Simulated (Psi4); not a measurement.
Psi4 was given this input:
```
memory 2 GB

molecule {
0 1
  C     0.00000000    0.00000000    0.00000000
  H     0.63659729    0.62709564    0.61038865
  H    -0.62802620   -0.60691709    0.63899460
  H     0.61285682   -0.64240181   -0.61871302
  H    -0.62142791    0.62222325   -0.63067023
}

set basis cc-pvqz
set freeze_core true

energy('mp2')
print_variables()
```

Q: Give the number of basis functions at the level MP2/cc-pVQZ (Psi4).

A: 175

Q: Estimate the MP2 correlation energy that MP2/cc-pVQZ returns for this input.

A: -0.2100 Eh

Q: Estimate the total energy that MP2/cc-pVQZ returns for this input.

A: -40.426273 Ha

Q: Give the nuclear repulsion energy at the level MP2/cc-pVQZ.

A: 13.5327 Eh
